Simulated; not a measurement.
Ligand exchange: Sc(CH3)(NH2)2 + CH5NO → Sc(NH2)3 + C2H6O

Species: Sc(CH3)(NH2)2, singlet; CH5NO `CON`, singlet; Sc(NH2)3, singlet; C2H6O (dimethyl ether) `COC`, singlet. The partners trade CH3 for NH2: Sc–CH3 and O–NH2 bonds give way to Sc–NH2 and O–CH3.

Shapes, held fixed at every level: PBE0-D4/def2-TZVP. Flexible molecules stand in one conformer, not always the lowest. Programs: an electronic-structure code. Electronic energies: no zero-point or thermal term.

```csv
level,kind,ΔE (kJ/mol),less CCSD(T)/def2-TZVPP,core time (sum over the molecules)
SPW92/def2-TZVPP,LDA,-249.1,+6.1,13 s
B3LYP-D4/def2-TZVPP,global hybrid,-252.3,+2.9,42 s
r2SCAN0-D4/def2-TZVPP,global hybrid,-254.8,+0.4,50 s
wB97X-V/def2-TZVPP,range-separated hybrid,-248.2,+7.0,81 s
B2PLYP/def2-TZVPP,double hybrid,-257.8,-2.6,60 s
CCSD(T)/def2-SVP,coupled cluster or CI,-247.2,+8.0,47 s
CCSD(T)/def2-TZVPP,coupled cluster or CI,-255.2,0.0,20 min
```

The highest level, CCSD(T)/def2-TZVPP, gives ΔE = -255.2 kJ/mol; the levels span -257.8 to -247.2. The column of differences is taken from that level and isn't an error. No measured value is set beside it here. Outer-core shells of Sc are correlated in most correlated rows, in sets that cover them unevenly. Core time is wall time times threads, on shared x86 and Arm servers, and rough.

Cost: 31 timed runs behind this (inputs of 8 to 11 atoms) took 0.55 s to 2.6 min of wall time each (median 3.8 s), on 2 to 4 threads of various AMD EPYC and Arm Neoverse processors, plus one NVIDIA H100 GPU for one of the runs. The hosts and some GPUs were shared, so the times are rough. The program was a development build.
